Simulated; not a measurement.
Geometry optimisation, UKS PBE/def2-SVP.

input.yaml

```yaml
crystal:
  periodic: [false, false, false]
  atoms:
    - { symbol: Zr, position_ang: [0.0, 0.0, 0.0] }
    - { symbol: F, position_ang: [0.0, 0.0, 2.23] }
    - { symbol: Cl, position_ang: [2.3764, 0.0, -0.8392] }
    - { symbol: Cl, position_ang: [-1.1869, 2.0563, -0.8392] }
    - { symbol: Cl, position_ang: [-1.1869, -2.0563, -0.8392] }
    - { symbol: "N", position_ang: [0.0, 0.0, 3.81] }
    - { symbol: H, position_ang: [-0.496, -0.7725, 4.34] }
    - { symbol: H, position_ang: [0.496, 0.7725, 4.34] }
magnetization:
  spin_polarized: true
  initial_magnetization: 1
basis:
  gaussian: { orbitals: def2-SVP }
hamiltonian:
  xc: pbe
relax:
  f_tol: 0.15
  max_steps: 25
  restrain:
    - { distance: [1, 5], at: 1.28, k: 30.0 }
    - { distance: [0, 1], at: 3.18, k: 30.0 }
```

Command:

```bash
$ dft run input.yaml --threads 4 --pin off --max-ram 5120MiB --backend cpu --events-out ev --progress --plain --runs-dir out
```

Q: Where does it end, and by what steps?

A: The run ended unconverged. The restraints hold the end off the free minimum. After 24 steps the energy has fallen by 1.683 eV (the restraints' own energy left out); F2 moved furthest, 1.55 Å. Parted: Zr1–F2 (2.23 → 3.18 Å). Joined: Zr1–N6 (3.81 → 2.36 Å).

```json
{"step": "0", "energy less start (eV)": "0.0000", "largest force component (eV/Å)": "5.160", "accepted": "yes"}
{"step": "1", "energy less start (eV)": "-0.0137", "largest force component (eV/Å)": "2.257", "accepted": "yes"}
{"step": "2", "energy less start (eV)": "0.1198", "largest force component (eV/Å)": "6.354", "accepted": "yes"}
{"step": "3", "energy less start (eV)": "-0.2428", "largest force component (eV/Å)": "1.914", "accepted": "yes"}
{"step": "4", "energy less start (eV)": "-0.2482", "largest force component (eV/Å)": "2.078", "accepted": "yes"}
{"step": "5", "energy less start (eV)": "-0.4055", "largest force component (eV/Å)": "2.021", "accepted": "yes"}
{"step": "6", "energy less start (eV)": "-0.8284", "largest force component (eV/Å)": "1.934", "accepted": "yes"}
{"step": "7", "energy less start (eV)": "-0.8638", "largest force component (eV/Å)": "2.407", "accepted": "yes"}
{"step": "8", "energy less start (eV)": "-0.8791", "largest force component (eV/Å)": "2.178", "accepted": "yes"}
{"step": "9", "energy less start (eV)": "-0.8785", "largest force component (eV/Å)": "2.114", "accepted": "yes"}
{"step": "10", "energy less start (eV)": "-0.8797", "largest force component (eV/Å)": "2.074", "accepted": "yes"}
{"step": "11", "energy less start (eV)": "-0.9215", "largest force component (eV/Å)": "1.531", "accepted": "yes"}
{"step": "12", "energy less start (eV)": "-0.9373", "largest force component (eV/Å)": "1.559", "accepted": "yes"}
{"step": "13", "energy less start (eV)": "-0.9741", "largest force component (eV/Å)": "1.475", "accepted": "yes"}
{"step": "14", "energy less start (eV)": "-1.0134", "largest force component (eV/Å)": "1.457", "accepted": "yes"}
{"step": "15", "energy less start (eV)": "-1.0537", "largest force component (eV/Å)": "1.363", "accepted": "yes"}
{"step": "16", "energy less start (eV)": "-1.1095", "largest force component (eV/Å)": "1.369", "accepted": "yes"}
{"step": "17", "energy less start (eV)": "-1.2600", "largest force component (eV/Å)": "1.153", "accepted": "yes"}
{"step": "18", "energy less start (eV)": "-1.3702", "largest force component (eV/Å)": "1.734", "accepted": "yes"}
{"step": "19", "energy less start (eV)": "-1.4592", "largest force component (eV/Å)": "1.921", "accepted": "yes"}
{"step": "20", "energy less start (eV)": "-1.5336", "largest force component (eV/Å)": "2.096", "accepted": "yes"}
{"step": "21", "energy less start (eV)": "-1.6070", "largest force component (eV/Å)": "1.793", "accepted": "yes"}
{"step": "22", "energy less start (eV)": "-1.6617", "largest force component (eV/Å)": "1.537", "accepted": "yes"}
{"step": "23", "energy less start (eV)": "-1.6896", "largest force component (eV/Å)": "1.391", "accepted": "yes"}
{"step": "24", "energy less start (eV)": "-1.6830", "largest force component (eV/Å)": "1.494", "accepted": "yes"}
```

```xyz
8
Properties=species:S:1:pos:R:3
Zr 0.171 0.007 0.321
F 0.865 -0.602 3.363
Cl 2.008 0.074 -1.163
Cl -0.836 2.161 0.623
Cl -0.884 -2.122 0.400
N -0.128 0.001 2.665
H -0.997 -0.490 2.958
H -0.195 0.972 3.035
```

The run took 94 s on 4 threads of Arm Neoverse V1, on a shared host, peak memory 0.28 GiB.
